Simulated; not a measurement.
Reactions of `C=CN[CH2][GaH2]`.

Gas-phase electronic energies from the program, PBE0-D4/def2-TZVP geometries. CBS: MP2 limit from def2 TZ/QZ plus the TZ coupled-cluster correction, frozen cores. This one scheme is used for every species. DFT in def2-TZVPP. For Ga outer-core shells are correlated without core-valence functions, which leaves a few kJ/mol of doubt a bond. Scalar relativity is left out up to krypton. Each species was taken in one conformer, which may not be the lowest. Close contacts that the SMILES don't draw, and that count in the energies: Ga···S 2.53 Å in `S[PH][GaH2]`.

| reaction | CCSD(T)/CBS(def2) (kJ/mol) |
| --- | --- |
| `C=CN[CH2][GaH2]` + `O[SiH](S)Cl` → `S[SiH](Cl)[O][GaH2]` + `C=CNC` | -69 |
| `C=CN[CH2][GaH2]` + `N#CO` → `N#C[O][GaH2]` + `C=CNC` | -79 |
| `C=CN[CH2][GaH2]` + `CCO` → `CC[O][GaH2]` + `C=CNC` | -39 |
| `C=CN[CH2][GaH2]` + `PS` → `S[PH][GaH2]` + `C=CNC` | ? |
| `C=CN[CH2][GaH2]` + SiH₄ → `[SiH3][GaH2]` + `C=CNC` | 11 |

**Question.** Fill in the missing values. (An estimate is asked.)

**Answer.** The calculation gave: `C=CN[CH2][GaH2]` + `PS` → `S[PH][GaH2]` + `C=CNC`: -40.8 kJ/mol.

Largest T1 diagnostic: 0.015, for `N#C[O][GaH2]`.

Wall times of runs on species here: PBE0-D4/def2-TZVP vibrational analysis (11 runs), 9 s to 2.6 min each. They ran on 2 to 4 threads of various AMD EPYC and Arm Neoverse processors (where recorded). Some shared hosts; development build.
